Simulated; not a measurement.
Reactions of CH₇AlSeSi (`[AlH2][CH2][SiH2][SeH]`).

Program: an electronic-structure code. Geometries: PBE0-D4/def2-TZVP. ΔE: electronic, gas phase. CCSD(T)/CBS adds triple-zeta CCSD(T) − MP2 to the extrapolated MP2 energy (def2 sets, frozen cores). This one scheme is used for every species. For Br, Se, Ti outer-core shells are correlated without core-valence functions, which leaves a few kJ/mol of doubt a bond. Scalar relativity is left out up to krypton. One conformer a species, not always the lowest. Close contacts that the SMILES don't draw, and that count in the energies: Se···Al 2.70 Å in `[AlH2][CH2][SiH2][SeH]`.

```json
{"reaction": "`[AlH2][CH2][SiH2][SeH]` + `CCF` → `CC[SeH]` + `F[SiH2][CH2][AlH2]`", "CCSD/CBS(def2) (kJ/mol)": "-78", "CCSD(T)/CBS(def2) (kJ/mol)": "-74"}
{"reaction": "`[AlH2][CH2][SiH2][SeH]` + H₂ → H₂Se + `[AlH2][CH2][SiH3]`", "CCSD/CBS(def2) (kJ/mol)": "77", "CCSD(T)/CBS(def2) (kJ/mol)": "85"}
{"reaction": "`[AlH2][CH2][SiH2][SeH]` + `BrCBr` → `[SeH][SiH2]Br` + `[AlH2][CH2]CBr`", "CCSD/CBS(def2) (kJ/mol)": "-75", "CCSD(T)/CBS(def2) (kJ/mol)": "-70"}
{"reaction": "`[AlH2][CH2][SiH2][SeH]` + `CN(C)[SiH3]` → `[SiH3][SiH2][SeH]` + `CN(C)[CH2][AlH2]`", "CCSD/CBS(def2) (kJ/mol)": "167", "CCSD(T)/CBS(def2) (kJ/mol)": "168"}
{"reaction": "`[AlH2][CH2][SiH2][SeH]` + `[OH][Ti]([F])([F])[F]` → `[OH][Ti]([F])([F])[SeH]` + `F[SiH2][CH2][AlH2]`", "CCSD/CBS(def2) (kJ/mol)": "24", "CCSD(T)/CBS(def2) (kJ/mol)": "23"}
{"reaction": "`[AlH2][CH2][SiH2][SeH]` + `CO[SiH2]F` → `CO[SiH2][SeH]` + `F[SiH2][CH2][AlH2]`", "CCSD/CBS(def2) (kJ/mol)": "48", "CCSD(T)/CBS(def2) (kJ/mol)": "52"}
{"reaction": "`[AlH2][CH2][SiH2][SeH]` → `[CH3][AlH][SiH2][SeH]`", "CCSD/CBS(def2) (kJ/mol)": "40", "CCSD(T)/CBS(def2) (kJ/mol)": "43"}
{"reaction": "`[AlH2][CH2][SiH2][SeH]` + `CCO` → `C[SiH2][CH2][AlH2]` + `OC[SeH]`", "CCSD/CBS(def2) (kJ/mol)": "109", "CCSD(T)/CBS(def2) (kJ/mol)": "110"}
{"reaction": "`[AlH2][CH2][SiH2][SeH]` + `CSC` → `CSC[SeH]` + `[AlH2][CH2][SiH3]`", "CCSD/CBS(def2) (kJ/mol)": "144", "CCSD(T)/CBS(def2) (kJ/mol)": "145"}
{"reaction": "`[AlH2][CH2][SiH2][SeH]` + CH₃SH → `CS[SiH2][SeH]` + `[CH3][AlH2]`", "CCSD/CBS(def2) (kJ/mol)": "-12", "CCSD(T)/CBS(def2) (kJ/mol)": "-10"}
```

Largest T1 diagnostic: 0.023, for `[OH][Ti]([F])([F])[F]`.

Wall-clock times of runs on species here (2 to 15 atoms): PBE0-D4/def2-TZVP relaxation (26 runs), 0.15 s to 3.3 min each on 2 to 4 threads, plus one NVIDIA H100 GPU for one of the runs; PBE0-D4/def2-TZVP vibrational analysis (21 runs), 0.15 s to 5.3 min each on 2 to 4 threads. They ran on various AMD EPYC, Arm Neoverse and Intel Xeon processors (where recorded). Some hosts and some GPUs were shared, so the times are rough. The program was a development build.
